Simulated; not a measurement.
## Ligand exchange: C2H2ClIn + GeH(CH3)Cl2 → C2H3In + Ge(CH3)Cl3

Species: C2H2ClIn `C#[C][InH][Cl]`, singlet; GeH(CH3)Cl2, singlet; C2H3In `C#[C][InH2]`, singlet; Ge(CH3)Cl3, singlet. The partners trade Cl for H: In–Cl and Ge–H bonds give way to In–H and Ge–Cl.

Shapes, held fixed at every level: PBE0-D4/def2-TZVP. Programs: an electronic-structure code. The zero-point and thermal change to 298 K, harmonic and unscaled (PBE0-D4/def2-TZVP), is -4.3 kJ/mol.

```
                level                    kind  ΔH(298 K) (kJ/mol)  less CCSD(T)/def2-TZVPP core time (sum over the molecules)
     SPW92/def2-TZVPP                     LDA               +37.8                     -5.7                               21 s
  BHLYP-D4/def2-TZVPP           global hybrid               +46.2                     +2.7                               41 s
r2SCAN0-D4/def2-TZVPP           global hybrid               +44.6                     +1.1                               62 s
   wB97X-V/def2-TZVPP  range-separated hybrid               +44.0                     +0.5                               87 s
    B2PLYP/def2-TZVPP           double hybrid               +47.3                     +3.8                               62 s
         MP2/def2-SVP     perturbation theory               +47.5                     +4.0                                  –
      CCSD/def2-TZVPP   coupled cluster or CI               +45.4                     +1.9                                  –
   CCSD(T)/def2-TZVPP   coupled cluster or CI               +43.5                      0.0                             17 min
```

The highest level, CCSD(T)/def2-TZVPP, gives ΔH(298 K) = +43.5 kJ/mol; the levels span +37.8 to +47.5. The column of differences is taken from that level and isn't an error. No measured value is set beside it here. For atoms past krypton def2 sets carry core potentials with scalar relativity. Relativity is left out for Ge. Outer-core shells of Ge, In are correlated, in sets that cover them unevenly. Core time is wall time times threads, on shared x86 and Arm servers, and rough.

Time and hardware: 32 timed runs behind this (inputs of 6 to 8 atoms) needed 0.75 s to 3.9 min of wall time each (median 3.9 s), on 2 to 4 threads of various AMD EPYC and Arm Neoverse processors (where recorded), plus one NVIDIA H100 GPU for one of the runs. Of these: BHLYP-D4/def2-TZVPP single point (4 runs), 1.1 to 4.9 s each on 2 to 4 threads; PBE0-D4/def2-TZVP vibrational analysis (4 runs), 40 s to 2.7 min each on 2 to 4 threads. Each time covers all that its run computed. Some hosts and some GPUs were shared with other jobs. The program was a development build.
